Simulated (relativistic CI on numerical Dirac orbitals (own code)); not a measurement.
**Forbidden lines of Hs XXX**

Computed by Dirac-Coulomb-Breit CI, KLI orbitals optimised for each configuration, a model potential for QED, unscaled Slater integrals (own radial code, finite nucleus).

Configurations in the expansion (outside the closed core [Kr] 4d10 4f14): 5s²5p⁶5d¹⁰5f, 5s²5p⁶5d¹⁰6s, 5s²5p⁶5d¹⁰6p, 5s²5p⁶5d¹⁰5g, 5s²5p⁶5d⁹5f², 5s²5p⁶5d¹⁰6d, 5s²5p⁶5d⁹5f6s, 5s²5p⁶5d⁹5f5g, 5s²5p⁵5d¹⁰5f², 5s²5p⁶5d¹⁰7s, 5s²5p⁶5d¹⁰6f, 5s²5p⁶5d⁹5f6p, 5s²5p⁶5d¹⁰7p, 5s²5p⁵5d¹⁰5f5g, 5s²5p⁶5d¹⁰6g, 5s²5p⁶5d¹⁰7d, 5s5p⁶5d¹⁰5f², 5s²5p⁶5d¹⁰8s, 5s²5p⁵5d¹⁰5f6s, 5s²5p⁶5d¹⁰8p. Double excitations out of closed p, d and f shells are left out; levels of such configurations are missing from the list, as are those of other unlisted configurations, and high levels can miss mixing partners.

```
λ vac (Å)                     Lower                       Upper  Type   A (s⁻¹)        gf  Branching (%)
   60.751   5s²5p⁶5d¹⁰5f ²F°5/2 [1]   5s²5p⁶5d⁹5f6s ²D°5/2 [76]    E2  4.10e+06  1.36e-05           29.0
   61.496   5s²5p⁶5d¹⁰5f ²F°5/2 [1]   5s²5p⁶5d⁹5f6s ²G°7/2 [70]    E2  3.24e+07  1.47e-04           98.0
   61.647   5s²5p⁶5d¹⁰5f ²F°5/2 [1]   5s²5p⁶5d⁹5f6s ²F°5/2 [69]    E2  2.91e+07  9.94e-05           93.5
   61.713   5s²5p⁶5d¹⁰5f ²F°5/2 [1]   5s²5p⁶5d⁹5f6s ⁴G°9/2 [68]    E2  1.01e+07  5.78e-05           92.3
   62.058   5s²5p⁶5d¹⁰5f ²F°5/2 [1]   5s²5p⁶5d⁹5f6s ⁴F°7/2 [65]    E2  1.02e+05  4.73e-07           23.7
   62.306   5s²5p⁶5d¹⁰5f ²F°5/2 [1]   5s²5p⁶5d⁹5f6s ²D°3/2 [62]    E2  2.78e+07  6.46e-05            9.0
   62.535   5s²5p⁶5d¹⁰5f ²F°5/2 [1]   5s²5p⁶5d⁹5f6s ²H°9/2 [57]    E2  2.37e+07  1.39e-04           99.3
   62.691   5s²5p⁶5d¹⁰5f ²F°5/2 [1]   5s²5p⁶5d⁹5f6s ⁴D°5/2 [55]    E2  1.34e+06  4.72e-06           79.1
   62.692   5s²5p⁶5d¹⁰5f ²F°7/2 [2]   5s²5p⁶5d⁹5f6s ²D°3/2 [77]    E2  1.62e+07  3.83e-05            6.0
   62.833   5s²5p⁶5d¹⁰5f ²F°7/2 [2]   5s²5p⁶5d⁹5f6s ²D°5/2 [76]    E2  9.59e+06  3.40e-05           67.8
   62.945   5s²5p⁶5d¹⁰5f ²F°7/2 [2]    5s²5p⁶5d⁹5f² ²I13/2 [75]    E3  7.92e+02  6.58e-09           10.2
   62.993   5s²5p⁶5d¹⁰5f ²F°5/2 [1]    5s²5p⁶5d⁹5f² ²H11/2 [50]    E3  5.88e+02  4.20e-09            2.4
   63.278   5s²5p⁶5d¹⁰5f ²F°5/2 [1]   5s²5p⁶5d⁹5f6s ²P°1/2 [47]    E2  3.17e+07  3.81e-05           38.3
   63.792   5s²5p⁶5d¹⁰5f ²F°7/2 [2]   5s²5p⁶5d⁹5f6s ²F°5/2 [69]    E2  1.60e+06  5.87e-06            5.2
   63.802   5s²5p⁶5d¹⁰5f ²F°5/2 [1]   5s²5p⁶5d⁹5f6s ⁴P°3/2 [39]    E2  3.24e+06  7.91e-06            3.9
   64.150   5s²5p⁶5d¹⁰5f ²F°7/2 [2]    5s²5p⁶5d⁹5f² ²H11/2 [66]    M2  2.37e+04  1.76e-07           86.7
   64.233   5s²5p⁶5d¹⁰5f ²F°7/2 [2]   5s²5p⁶5d⁹5f6s ⁴F°7/2 [65]    E2  5.25e+04  2.60e-07           12.1
   64.576   5s²5p⁶5d¹⁰5f ²F°5/2 [1]   5s²5p⁶5d⁹5f6s ⁴P°1/2 [36]    E2  3.18e+06  3.97e-06            8.8
   64.904   5s²5p⁶5d¹⁰5f ²F°7/2 [2]  5s²5p⁶5d⁹5f6s ⁴H°11/2 [56]    E2  2.63e+05  1.99e-06           71.4
   64.910   5s²5p⁶5d¹⁰5f ²F°7/2 [2]   5s²5p⁶5d⁹5f6s ⁴D°5/2 [55]    E2  1.74e+05  6.61e-07           10.3
   65.120   5s²5p⁶5d¹⁰5f ²F°7/2 [2]    5s²5p⁶5d⁹5f² ²H11/2 [51]    M2  1.82e+04  1.39e-07           77.6
   65.235   5s²5p⁶5d¹⁰5f ²F°7/2 [2]    5s²5p⁶5d⁹5f² ²H11/2 [50]    M2  2.09e+04  1.60e-07           84.0
   66.339   5s²5p⁶5d¹⁰5f ²F°7/2 [2]    5s²5p⁶5d⁹5f² ⁴H11/2 [38]    M2  3.25e+03  2.57e-08           52.2
   68.207   5s²5p⁶5d¹⁰5f ²F°7/2 [2]    5s²5p⁶5d⁹5f² ⁴H11/2 [22]    M2  1.48e+03  1.24e-08           55.4
   1460.3   5s²5p⁶5d⁹5f² ²K13/2 [9]    5s²5p⁶5d⁹5f² ⁴I13/2 [30]    M1  1.19e+03  5.30e-06           37.9
   1793.4  5s²5p⁶5d⁹5f² ⁴K15/2 [21]    5s²5p⁶5d⁹5f² ⁴K17/2 [41]    M1  2.07e+03  1.80e-05           82.9
   1833.5   5s²5p⁶5d¹⁰5f ²F°5/2 [1]     5s²5p⁶5d¹⁰5f ²F°7/2 [2]    M1  1.87e+03  7.53e-06          100.0
   1881.2  5s²5p⁶5d⁹5f² ⁴I11/2 [12]    5s²5p⁶5d⁹5f² ⁴I13/2 [30]    M1  1.92e+03  1.43e-05           61.5
   2053.9   5s²5p⁶5d⁹5f² ⁴H9/2 [18]    5s²5p⁶5d⁹5f² ⁴H11/2 [38]    M1  2.08e+03  1.58e-05           33.4
   2490.7   5s²5p⁶5d⁹5f² ²K13/2 [9]    5s²5p⁶5d⁹5f² ⁴K15/2 [21]    M1  1.53e+03  2.27e-05          100.0
```

Terms are leading LS components. Brackets give the number of a level in order of energy, since labels repeat. The list gives strong lines, with weight on those to low levels, among the lowest 400 of 814 levels, so that lines to higher ones, which can be the strongest, are missing. Levels whose partners in the same complex of configurations lie outside the list can be far off, and so can their lines. Rates are taken at the computed energies, electric ones in the length gauge.

At this charge transitions that keep the count of f electrons are usually good to a few per cent. Terms inside the open d or f shell come out 10 to 20 % too wide with unscaled integrals. Levels that differ in their count of f electrons can be misplaced by several ten thousand cm⁻¹, since the correlation energy of f electrons is missing or only estimated; rates across such gaps can be off by orders of magnitude.

LS names give the leading component of a level, which can be under half, so a name can repeat, a term be missing and a line seem to break the LS rules.

Run time: the run behind this took 2.3 s of wall time on one thread of Intel Xeon 6975P-C (Granite Rapids). The host was shared with other jobs.
